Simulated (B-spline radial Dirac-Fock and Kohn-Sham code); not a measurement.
# Atomic SCF run for At⁶⁺

ΔSCF core binding energies without Breit or QED terms, calculated with a radial atomic solver. Keys: rel is the Hamiltonian (dirac, or spin-free x2c and nr, where L3 and M5 stand for the whole 2p and 3d shells), method is hf or an exchange,correlation pair (spin-unpolarised, also for the hole states), nuc the nuclear model, radius_factor scales its radius, rmax is the box in bohr, h the logarithmic mesh step, order the B-spline order, points the quadrature points per cell, c_factor scales the speed of light, and damp, ndamp, maxit and tol steer the iteration. The run stops when the commutator error falls below 10·tol·max(1, Z/10), or the numerical noise floor, and the energy has settled to about 1e-8 Ha; the virial ratio is −V/T.

Input (task.json):

```json
{"items": [{"Z": 85, "q": 6, "cfg": [[1, 0, 2], [2, 0, 2], [2, 1, 6], [3, 0, 2], [3, 1, 6], [3, 2, 10], [4, 0, 2], [4, 1, 6], [4, 2, 10], [4, 3, 14], [5, 0, 2], [5, 1, 6], [5, 2, 10], [6, 0, 1]], "A": 210, "rrms": 5.5391, "do": "settings", "holes": ["K", "L3", "M5"],
  "settings": [{"rel": "dirac", "method": "hf", "nuc": "fermi", "radius_factor": 1.0, "rmax": 80.0, "h": 0.3, "order": 5, "points": 10, "c_factor": 1.0, "maxit": 60, "damp": 0.2, "ndamp": 3, "tol": 1e-08}]}]}
```

Command: `python xray2_run.py task.json out`

Ground-state iterations:

```
iter   energy (Ha)        error
   1   -22894.20816736  2.51e+00
   2   -22901.03514237  3.44e-01
   3   -22901.89442034  1.16e-01
   4   -22901.97199978  4.28e-02
   5   -22901.97833580  3.16e-02
   6   -22901.98567741  2.75e-04
   7   -22901.98567786  1.99e-05
   8   -22901.98567787  2.01e-06
   9   -22901.98567787  2.23e-07
```

The ground state converged in 9 iterations, with total energy -22901.98568 Ha, virial ratio 1.84857 and highest orbital energy -85.46 eV. ΔSCF binding energies: K (1s) 96360.6 eV, L3 (2p3/2) 14333.1 eV, M5 (3d5/2) 2867.6 eV.
